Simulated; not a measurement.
Reactions of `C#CC#CC`.

Computed with an electronic-structure code on PBE0-D4/def2-TZVP structures; ΔE is electronic, products minus reactants. CCSD(T)/CBS is the MP2 limit (def2-TZVPP, def2-QZVPP) plus CCSD(T) − MP2 in def2-TZVPP, frozen cores. This one scheme is used for every species. DFT in def2-TZVPP. Elements past krypton have def2 core potentials. For Cd, Ge outer-core shells are correlated without core-valence functions, which leaves a few kJ/mol of doubt a bond. Scalar relativity is left out up to krypton. Each species was taken in one conformer, which may not be the lowest.

```csv
reaction,CCSD(T)/CBS(def2) (eV)
`C#CC#CC` + `[AlH2][GeH3]` → `C#[C][AlH][GeH3]` + `C#CC`,-0.66
`C#CC#CC` + `N=C[SiH3]` → `C/N=C\[SiH3]` + `C#CC#C`,0.47
`C#CC#CC` + `[OH][Cd][OH]` → `C[O][Cd][OH]` + `C#CC#C`,?
`C#CC#CC` + `CO[SiH2]C` → `C#C[SiH](C)OC` + `C#CC`,-0.48
```

**Question.** Fill in the missing values. (An estimate is asked.)

**Answer.** Computed: `C#CC#CC` + `[OH][Cd][OH]` → `C[O][Cd][OH]` + `C#CC#C`: +0.97 eV.

Largest T1 diagnostic: 0.017, for `C[O][Cd][OH]`.

Wall-clock times of runs on species here: CCSD(T)/def2-QZVPP single point (2 runs), 1.9 to 5.1 min each. They ran on 3 to 4 threads of Arm Neoverse V1 (where recorded), plus one NVIDIA H100 GPU for one of the runs. Some shared hosts and GPUs; development build.
